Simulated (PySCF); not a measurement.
Chain-length series, n-germane amino/cyano (end groups after the name). All species are isolated molecules in the gas phase. One relaxed conformer stands for each flexible species; it need not be the lowest. Strings in code marks are SMILES. All members: neutral, multiplicity 1. Level: TPSSh-D3(BJ)/def2-TZVP // PBE0-D3(BJ)/def2-SVP (PySCF). Delta-SCF ions had no search for a lower state.  The ionisation energy is E(N − 1 electrons) − E(N electrons) at the parent's geometry.

| species | n (atoms other than H) | 1/n | vertical ionisation energy (Delta-SCF) (eV) |
|---|---|---|---|
| `N#[C][GeH2][GeH2][GeH2][GeH2][GeH2][NH2]` | 8 | 0.1250 | 8.62 |
| `N#[C][GeH2][GeH2][GeH2][GeH2][NH2]` | 7 | 0.1429 | 8.90 |
| `N#[C][GeH2][GeH2][GeH2][NH2]` | 6 | 0.1667 | withheld |
| `N#[C][GeH2][GeH2][NH2]` (C–Ge–Ge–N torsion 171°, Ge–Ge–N–H torsion -70°) | 5 | 0.2000 | 9.51 |
| `N#[C][GeH2][NH2]` (C–Ge–N–H torsion 64°) | 4 | 0.2500 | 10.16 |

### Question
Fit vertical ionisation energy (Delta-SCF) = a + b·x to the 4 complete rows by least squares, with x = 1/n. Give a, b and the rms residual, and predict the withheld value.

### Answer
Means of the 4 rows: x̄ = 0.17947, ȳ = 9.2975 eV. Σ(x − x̄)² = 0.0097003 and Σ(x − x̄)(y − ȳ) = 0.11663, so b = 12.023 and a = ȳ − b·x̄ = 7.140 eV. The rms residual is 0.030 eV. At x = 0.1667 the line gives 9.14 eV. The run for `N#[C][GeH2][GeH2][GeH2][NH2]` gave 9.23 eV, so the line is off by 0.09 eV, more than twice the rms residual.

Codes: PySCF.
